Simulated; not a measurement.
Two structures of C3H10Si, singlet, reached by relaxing down either side of one saddle point (PBE0-D4/def2-TZVP). Energies are electronic, without zero-point energy. Basis: def2-TZVPP and def2-QZVPP; cores frozen in the correlated methods. Extrapolation: Hartree–Fock as exp(−7.88 √X), correlation as X^−2.97. First:

```xyz
14
angstrom
Si -0.5996 -0.7171 1.5610
C 1.2462 -0.4826 1.3818
H -1.3111 0.5893 1.5362
H -0.9162 -1.3878 2.8525
H -1.1405 -1.5637 0.4627
C -0.8823 1.1381 -1.7330
C 0.1643 0.4834 -2.2096
H 1.6402 0.1248 2.1996
H 1.7624 -1.4452 1.3949
H 1.4744 0.0187 0.4393
H -0.8714 2.2153 -1.6060
H -1.7938 0.6239 -1.4486
H 1.0757 0.9974 -2.4962
H 0.1519 -0.5942 -2.3346
```

Second:

```tsv
atom	x (Å)	y (Å)	z (Å)
Si1	-1.4137	0.0507	1.1798
C2	1.6140	-0.5045	-0.2074
H3	-1.0339	1.3093	1.8810
H4	-2.8952	-0.0877	1.2255
H5	-0.8279	-1.0907	1.9340
C6	-0.8298	0.1073	-0.6062
C7	0.6358	0.4917	-0.8070
H8	1.5008	-0.5806	0.8774
H9	1.4594	-1.5048	-0.6223
H10	2.6474	-0.2152	-0.4109
H11	-1.4779	0.8208	-1.1275
H12	-1.0297	-0.8694	-1.0629
H13	0.8141	1.4823	-0.3743
H14	0.8367	0.5911	-1.8792
```

Which bonds change from the first to the second?

CH₆Si ([CH3][SiH3]) + C₂H₄ (C=C) → C₃H₁₀Si (CCC[SiH3]); bonds formed: Si1–C6, C2–C7; bonds broken: Si1–C2.

Give the saddle point's structure and its height above each. (Judge from chemistry; the value comes from the calculation.)

Computed: 295.6 kJ/mol above the first and 383.1 kJ/mol above the second (CCSD(T) at an estimated basis limit (MP2 extrapolated from triple and quadruple zeta, plus CCSD(T) − MP2 in triple zeta)).
Si1  (-0.767, -0.117, 0.840)
C2  (1.307, -0.415, 0.639)
H3  (-0.339, 1.280, 1.232)
H4  (-1.721, -0.300, 2.009)
H5  (-0.828, -1.560, 0.388)
C6  (-1.132, 0.495, -1.011)
C7  (0.271, 0.298, -1.159)
H8  (1.256, -0.721, 1.697)
H9  (1.686, -1.280, 0.100)
H10  (1.983, 0.436, 0.610)
H11  (-1.488, 1.519, -0.993)
H12  (-1.786, -0.212, -1.507)
H13  (0.929, 1.156, -1.164)
H14  (0.630, -0.579, -1.680)
(Å)

T1 diagnostic: at most 0.019.

Labels in which every atom is bracketed show which atoms are joined, not bond orders.

For scale, one of the runs: CCSD(T)/def2-TZVPP, 275 basis functions (an equivalent command: `dft run in.yaml --threads 4`). The run took 2.5 min on 4 CPU threads (shared host), with 7.4 GiB of host memory at its peak.
